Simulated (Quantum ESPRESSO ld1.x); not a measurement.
Values are calculated unless marked as measured or tabulated.
Q: The aim is neutral plutonium in [Rn] 5f6 7s2. What will ld1.x (Quantum ESPRESSO 7.5) do with this input?

```
 &input
    zed=94.0,
    iswitch=1,
    rel=1,
    lsd=1,
    dft='PZ',
    config='[Rn] 5f6 7s2 1s1',
    verbosity='high',
    prefix='ld1',
    max_out_wfc=37,
    file_charge='ld1.rho',
 /
```

A: Refused. The program stops in occ_spin with "wrong occupations": the bracketed core already holds 1s.

Output (excerpt):

```
     Program LD1 v.7.5 starts

 %%%%%%%%%%%%%%%%%%%%%%%%%%%%%%%%%%%%%%%%%%%%%%%%%%%%%%%%%%%%%%%%%%%%%%%%%%%%%%
     Error in routine occ_spin (1):
     wrong occupations
 %%%%%%%%%%%%%%%%%%%%%%%%%%%%%%%%%%%%%%%%%%%%%%%%%%%%%%%%%%%%%%%%%%%%%%%%%%%%%%

     stopping ...
```

Run on one thread of a shared host, so times are rough (Intel(R) Xeon(R) Processor @ 2.60GHz): 0.49 s of CPU time, 0.57 s wall.
